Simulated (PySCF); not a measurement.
Pt(CS)(CO)3, C4O3PtS (singlet state).
Geometry (PBE0-D3(BJ)/def2-SVP, Å), atoms numbered from 1 in this order:
```xyz
9
C4O3PtS angstrom
Pt     0.0040   -0.0086    0.0038
C     -0.0073   -0.0053    1.9312
S     -0.0017   -0.0074    3.4751
C      1.8632   -0.0133   -0.6944
O      2.9469   -0.0092   -1.0411
C     -0.8941    1.5974   -0.7494
O     -1.4065    2.5374   -1.1355
C     -0.9199   -1.6115   -0.7249
O     -1.4518   -2.5489   -1.0903
```

The calculation used PySCF, TDDFT wB97X-D/def2-SVPD, vertical, gas phase, core orbitals frozen in the response, def2 core potentials past Kr. Spin–orbit coupling is left out.

Computed states:

| state | E (eV) | f |
| --- | --- | --- |
| S1 | 3.81 | 0.0000 |
| S2 | 3.99 | 0.0006 |
| S3 | 4.00 | 0.0008 |
| S4 | 4.09 | 0.0001 |
| S5 | 4.10 | 0.0002 |
| S6 | 5.05 | 0.0019 |
| S7 | 5.09 | 0.0026 |
| S8 | 5.13 | 0.0014 |
| S9 | 5.15 | 0.211 |

Each state is given a Gaussian of 0.5 eV full width at half maximum, with ε(max) = 2.175×10⁸ f / Δν̃ (Δν̃ the width in cm⁻¹). The width is an assumption, not a result. The curve ends short of the highest state used, and states not computed would add to its high-energy end.

Question: What does the envelope look like, and where are its maxima?

Answer: 
(E (eV), ε (L mol⁻¹ cm⁻¹)): (3.06, 0), (3.09, 0), (3.12, 0), (3.14, 0), (3.17, 0), (3.20, 0), (3.22, 0), (3.25, 0), (3.28, 0), (3.31, 0), (3.33, 1), (3.36, 1), (3.39, 1), (3.41, 2), (3.44, 3), (3.47, 4), (3.50, 5), (3.52, 7), (3.55, 9), (3.58, 12), (3.60, 15), (3.63, 19), (3.66, 24), (3.69, 30), (3.71, 35), (3.74, 42), (3.77, 50), (3.79, 55), (3.82, 63), (3.85, 70), (3.88, 78), (3.90, 82), (3.93, 87), (3.96, 91), (3.98, 93), (4.01, 94), (4.04, 94), (4.07, 91), (4.09, 89), (4.12, 84), (4.15, 78), (4.17, 73), (4.20, 66), (4.23, 59), (4.26, 51), (4.28, 47), (4.31, 42), (4.34, 39), (4.36, 38), (4.39, 40), (4.42, 48), (4.45, 63), (4.47, 79), (4.50, 114), (4.53, 168), (4.55, 218)

Maxima: 309 nm (4.02 eV), ε about 94, made up of S2 (34%), S3 (48%) and S5 (13%) (ε in L mol⁻¹ cm⁻¹; maxima over ε = 5, shares over 10%). At its high-energy end, 4.55 eV, the curve is still rising (ε about 220, from S9).

Question: Coming from long wavelengths, where does ε first pass 100 L mol⁻¹ cm⁻¹?

Answer: At about 276 nm (4.49 eV), 0.68 eV above S1.

Question: What would ε be at 4.02 eV, the highest of these maxima, with half the width (0.25 eV)?

Answer: About 179 L mol⁻¹ cm⁻¹ against 94.3, a factor of about 1.9; a lone state at its own centre would give exactly 2.

Question: On this curve, what absorbance would a 10⁻⁵ mol/L sample give at 365 nm over a 1 cm path?

Answer: 365 nm is 3.397 eV, where ε is about 1.5 L mol⁻¹ cm⁻¹, so A = ε c l ≈ 1.5e-05 (Beer–Lambert, with the gas-phase spectrum and the assumed width).

The vertical ionisation energy (ΔSCF) is 8.98 eV, 3.82 eV above S9.

Run time: the TDDFT wB97X-D/def2-SVPD run behind this (9 atoms in its input) took 3.5 min on one thread of Intel Xeon 6975P-C, with a peak memory of 1.2 GiB. The host was shared with other jobs.
